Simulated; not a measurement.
Reactions of tetramethyltin, C₄H₁₂Sn.

Program: an electronic-structure code. Geometries: PBE0-D4/def2-TZVP. ΔE: electronic, gas phase. CBS: MP2 limit from def2 TZ/QZ plus the TZ coupled-cluster correction, frozen cores. This one scheme is used for every species. Functionals use def2-TZVPP. B3LYP here is the variant with VWN-RPA as its local correlation; programs differ in this. Elements past krypton have def2 core potentials. For Br, Ge, I, Se, Sn, Te outer-core shells are correlated without core-valence functions, which leaves a few kJ/mol of doubt a bond. Scalar relativity is left out up to krypton. Each species was taken in one conformer, which may not be the lowest. Close contacts that the SMILES don't draw, and that count in the energies: Cl···B 2.13 Å in `BC(C)Cl`.

```
                                                                                              reaction  MP2/CBS(def2) (kJ/mol)  ωB97M-V (kJ/mol)  CCSD/CBS(def2) (kJ/mol)  B3LYP-D4 (kJ/mol)  CCSD(T)/CBS(def2) (kJ/mol)
  `[CH3][Sn]([CH3])([CH3])[CH3]` + `O[SiH2][S][GeH3]` → `CO[SiH2][S][GeH3]` + `[CH3][SnH]([CH3])[CH3]`                      97                78                       86                 73                          88
`[CH3][Sn]([CH3])([CH3])[CH3]` + `O[SiH](F)O[SiH2]F` → `CO[SiH](F)O[SiH2]F` + `[CH3][SnH]([CH3])[CH3]`                      99                79                       86                 73                          88
                              `[CH3][Sn]([CH3])([CH3])[CH3]` + HI → `[CH3][Sn]([CH3])([CH3])[I]` + CH₄                    -171              -157                     -162               -162                        -161
                        `[CH3][Sn]([CH3])([CH3])[CH3]` + `BCCl` → `[CH3][SnH]([CH3])[CH3]` + `BC(C)Cl`                      10                 3                       14                  7                          10
                 `[CH3][Sn]([CH3])([CH3])[CH3]` + `B[Se]C=C` → `C=C[Se][Sn]([CH3])([CH3])[CH3]` + `BC`                     -15               -13                      -13                -17                         -10
       `[CH3][Sn]([CH3])([CH3])[CH3]` + `[CH3][Zn][TeH]` → `[CH3][Zn][Te]C` + `[CH3][SnH]([CH3])[CH3]`                      35                34                       35                 30                          35
                        `[CH3][Sn]([CH3])([CH3])[CH3]` + `CSCN` → `CSC(C)N` + `[CH3][SnH]([CH3])[CH3]`                      21                14                       18                 16                          19
                            `[CH3][Sn]([CH3])([CH3])[CH3]` + HBr → `[CH3][Sn]([CH3])([CH3])[Br]` + CH₄                    -158              -153                     -154               -157                        -153
               `[CH3][Sn]([CH3])([CH3])[CH3]` + `C=C[Se]CC` → `C=C[Se][Sn]([CH3])([CH3])[CH3]` + `CCC`                    -101               -98                     -102               -101                         -99
```

Largest T1 diagnostic: 0.013, for `B[Se]C=C`.

Wall-clock times of runs on species here (2 to 19 atoms): PBE0-D4/def2-TZVPP single point (22 runs), 0.25 to 16 s each on 2 to 4 threads, plus one NVIDIA H100 GPU for 7 of the runs; B3LYP-D4/def2-TZVPP single point (22 runs), 0.4 to 31 s each on 2 to 4 threads, plus one NVIDIA H100 GPU for 7 of the runs; B97M-V/def2-TZVPP single point (17 runs), 0.9 to 21 s each on 2 to 4 threads, plus one NVIDIA H100 GPU for 4 of the runs; CCSD(T)/def2-TZVPP single point (20 runs), 0.55 s to 7.8 min each on 2 to 4 threads, plus one NVIDIA H100 GPU for 7 of the runs; PBE0-D4/def2-TZVP relaxation (22 runs), 0.85 s to 4.2 min each on 2 to 4 threads, plus one NVIDIA H100 GPU for 7 of the runs; PBE0-D4/def2-TZVP vibrational analysis (15 runs), 1.7 s to 4.3 min each on 2 to 4 threads, plus one NVIDIA H100 GPU for 2 of the runs. They ran on various AMD EPYC, Arm Neoverse and Intel Xeon processors (where recorded). Some hosts and some GPUs were shared, and the program was a development build.
